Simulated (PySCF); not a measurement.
**NMR data sheet: C$_{5}$H$_{12}$OSi$_{3}$**

- Formula: C5H12OSi3
- SMILES: [SiH3]C([SiH3])([SiH3])c1ccco1
- Point group of the computed structure: C1
- Degrees of unsaturation: 3
- Carbon signals: 5
- Proton signals: 4

Mapped SMILES: `[SiH3:1][C:2]([SiH3:3])([SiH3:4])[c:5]1[cH:6][cH:7][cH:8][o:9]1`. Hydrogens are named by the atom that carries them.

PySCF calculation with geometry from GFN2-xTB and σ from GIAO-PBE0/pcSseg-1; fast rotation and ring inversion assumed for equivalent nuclei, in vacuum, single conformer, relativity neglected.

Shifts are taken against calculated references (same method and geometry level): 1H and 13C and 29Si against TMS; H2O for 17O.

```tsv
carbon	δC, type	δH (multiplicity)	HMBC from (2–3 bonds)	span of the C tensor (ppm)
C2	-2.8, C	–	H(C6), H(Si1)/H(Si3)/H(Si4)	58
C5	160.5, C	–	H(C8), H(C7), H(C6), H(Si1)/H(Si3)/H(Si4)	145
C6	112.4, CH	6.39 (m)	H(C8), H(C7)	173
C7	119.6, CH	6.68 (m)	H(C8), H(C6)	180
C8	144.8, CH	7.35 (m)	H(C7), H(C6)	138
```

Other nuclei:
| atoms | nucleus | environment | δ (ppm) | σ (ppm) |
| --- | --- | --- | --- | --- |
| H(Si1)/H(Si3)/H(Si4) | 1H | hydrogen on a silicon bonded to C | 4.19 | 27.52 |
| Si1/Si3/Si4 | 29Si | silicon bonded to C, 3 H | -63.3 | 412.5 |
| O9 | 17O | aromatic ring oxygen | 310.4 | 25.6 |

Carbon types of the structure: 2 × C, 3 × CH, leaving 9 H on heteroatoms. δC 160.5: substituted aromatic carbon next to the ring oxygen. δC 144.8: aromatic CH next to the ring oxygen. δC 119.6, 112.4: aromatic CH. δC -2.8: fully substituted sp3 carbon bonded to 3 Si, on an aromatic ring; an electropositive neighbour leaves it electron-rich and shielded. δH 7.35: hydrogen on an aromatic CH next to the ring oxygen; ring-current deshielding.

Shifts are as computed. Against solution values, carbons near 30 ppm lie about +3 ppm off and those near 130 ppm about +5 ppm. Of 1211 compounds with measured shifts, 218 miss one by over three times the rms of a fit or turn the order of signals round; such compounds aren't used in these exercises. Unscaled 17O shifts of doubly bonded oxygen tend to come out too high, by tens of ppm or more. Experimental scales use liquid or dissolved standards, which lie at an offset from isolated H2O (liquid H2O: subtract about 36 ppm). No couplings were computed; multiplicities are counted from neighbouring protons, with m where these are inequivalent, close in shift, in a saturated or five-membered ring or joined by F or P, and br s for small geminal =CH2 splittings.

Run time: the PBE0/pcSseg-1 NMR shielding run behind this (21 atoms in its input) took 63 s (wall time) on one thread of Arm Neoverse V2, with a peak memory of 1.1 GiB. The host was shared with other jobs.
